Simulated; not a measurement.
Fm66+, configuration [Ar] 3d10 4s2 4p4. Method: scalar-relativistic Kohn-Sham, PBE, spin-polarised, spherical densities, finite nucleus; open shells are filled with parallel spins first (spin-orbit coupling, left out, can overturn this in heavy ions); Fermi nuclear charge, rms radius 5.89 fm (estimated from 0.836 A^(1/3) + 0.57 fm); computed with a radial shooting solver on a logarithmic mesh with Libxc functionals. Some entries of the table are withheld. Estimate them.

orbital  occ.  eigenvalue (hartree)  <r> (bohr)
1s up       1             -5393.895     0.01200
1s down     1             -5393.770     0.01200
2s up       1             -1165.844     0.05025
2s down     1             -1165.774     0.05025
2p up       3             -967.4310     0.04801
2p down     3             -967.3284     0.04802
3s up       1             -408.8912      0.1283
3s down     1             -408.7880      0.1282
3p up       3             -354.1177      0.1335
3p down     3             -354.0023      0.1335
3d up       5             -314.3303         (1)
3d down     5             -314.2223         (2)
4s up       1             -198.7322      0.2546
4s down     1             -198.2361      0.2545
4p up       3             -178.3576         (3)
4p down     1             -177.8552         (4)

Answer. 
(1) 3d up <r> (bohr): 0.1214
(2) 3d down <r> (bohr): 0.1214
(3) 4p up <r> (bohr): 0.2689
(4) 4p down <r> (bohr): 0.2690

The run behind this took 0.18 s of wall time on one thread (processor not recorded).
